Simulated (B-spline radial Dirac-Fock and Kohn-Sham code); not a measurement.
## X-ray scattering factor of Rn⁹⁺

System: the Rn⁹⁺ ion, configuration [Xe] 4f14 5d9.

The computed values come from a radial B-spline solver: Dirac-Fock orbitals of the configuration average with a finite nucleus. f₀ is the Fourier transform of the spherical electron density, S the Waller-Hartree incoherent function, and s = sin θ/λ.

```
s (Å⁻¹)      f₀       S
      0  77.000   0.000
   0.05  76.576   0.377
    0.1  75.335   1.448
   0.15  73.371   3.048
    0.2  70.820   4.974
   0.25  67.847   7.040
    0.3  64.620   9.122
   0.35  61.295  11.160
    0.4  58.002  13.140
   0.45  54.836  15.073
    0.5  51.862  16.969
    0.6  46.587  20.653
    0.7  42.185  24.123
    0.8  38.480  27.282
    0.9  35.274  30.082
      1  32.416  32.546
    1.1  29.821  34.737
    1.2  27.452  36.726
    1.4  23.376  40.308
    1.6  20.196  43.529
    1.8  17.839  46.475
      2  16.131  49.176
    2.5  13.387  54.839
      3  11.279  58.953
    3.5   9.321  61.910
      4   7.679  64.152
      5   5.647  67.416
      6   4.701  69.681
```

f₀ starts at the number of electrons, 77, and has fallen to half at s ≈ 0.80 Å⁻¹. The sum of ⟨r²⟩ over the electrons is 23.17 bohr².
